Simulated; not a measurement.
Po, configuration [Xe] 4f14 5d8 6s2 6p6 (not the ground configuration).

All-electron calculation, scalar-relativistic Kohn-Sham, PBE, spin-polarised, spherical densities, point nucleus; open shells are filled with parallel spins first (spin-orbit coupling, left out, can overturn this in heavy ions). Program: a radial shooting solver on a logarithmic mesh with Libxc functionals.

Energy parts (hartree):
part                       energy
total                 -22190.4611
kinetic                25274.5770
electron-nucleus      -55515.8341
Hartree                 8452.9355
exchange-correlation    -402.1395

Orbitals (lengths in bohr, moments of r in powers of bohr; r(90%) holds 90 % of the orbital's charge):
orbital  occ.  eigenvalue (hartree)  r(90%)      <r>
1s up       1             -3428.842  0.0285  0.01553
1s down     1             -3428.841  0.0285  0.01553
2s up       1             -619.2465   0.102  0.06536
2s down     1             -619.2367   0.102  0.06536
2p up       3             -528.1144  0.0974  0.05968
2p down     3             -528.1063  0.0974  0.05968
3s up       1             -150.6556   0.247   0.1687
3s down     1             -150.6515   0.247   0.1687
3p up       3             -124.7209   0.256   0.1711
3p down     3             -124.7164   0.256   0.1711
3d up       5             -99.12956   0.240   0.1551
3d down     5             -99.12224   0.240   0.1551
4s up       1             -35.40262   0.530   0.3700
4s down     1             -35.39332   0.530   0.3700
4p up       3             -26.90857   0.572   0.3953
4p down     3             -26.89994   0.572   0.3953
4d up       5             -17.34057   0.615   0.4142
4d down     5             -17.33049   0.615   0.4141
4f up       7              -6.83664   0.676   0.4287
4f down     7              -6.82430   0.675   0.4282
5s up       1              -6.76861    1.14   0.8054
5s down     1              -6.71568    1.14   0.8041
5p up       3              -4.32821    1.30   0.9113
5p down     3              -4.26667    1.30   0.9105
5d up       5              -1.57870    1.67    1.131
5d down     3              -1.51628    1.68    1.136
6s up       1              -0.76950    2.78    1.930
6s down     1              -0.74782    2.82    1.951
6p up       3              -0.28213    3.77    2.537
6p down     3              -0.27401    3.82    2.568

The highest occupied level is 6p down at -7.456 eV. The density falls to 0.001 e/bohr^3 at r = 4.65 bohr.

Timing: the calculation behind this took 0.32 s (wall time) on one thread (processor not recorded).
